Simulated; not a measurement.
```yaml
crystal:
  periodic: [false, false, false]
  atoms:
    - {symbol: Mg, position_ang: [1.645918, 1.254586, -0.067560]}
    - {symbol: Mg, position_ang: [-1.125042, -2.600138, 0.605356]}
    - {symbol: Mg, position_ang: [-0.205209, -0.481627, -1.488045]}
    - {symbol: Mg, position_ang: [-0.774323, 0.415736, 1.309681]}
    - {symbol: S, position_ang: [1.346550, 1.007647, -2.408311]}
    - {symbol: S, position_ang: [-2.358026, -0.646957, -0.272282]}
    - {symbol: S, position_ang: [0.962149, -1.279081, 0.605794]}
    - {symbol: S, position_ang: [0.507993, 2.329834, 1.715377]}
basis:
  gaussian: {orbitals: def2-TZVPD, initial_orbitals: start.molden}
total_charge: -1
magnetization: {spin_polarized: true, initial_magnetization: 1}
hamiltonian: {xc: {name: CAM-B3LYP}, dispersion: d4}
scf: {omitted_lower_state_checks: [starts]}
output: {orbitals: {seedname: orbitals}}
```

The file start.molden holds the orbitals of an earlier run on this structure, at another level or in another basis.

```sh
$ dft run in.yaml --threads 4 --pin off --events-out ev --progress --plain --max-ram 4787MiB
```

Q: Does this run fit into the memory that it is given?

A: No. It has 324 basis functions, and the program plans for 7 GiB where 5 GiB are given.

The CAM-B3LYP-D4/def2-TZVPD single point behind this (8 atoms in its input) lasted 4.7 s of wall time on 4 threads of Arm Neoverse V2. The host was shared, so the time is rough. The program was a development build.
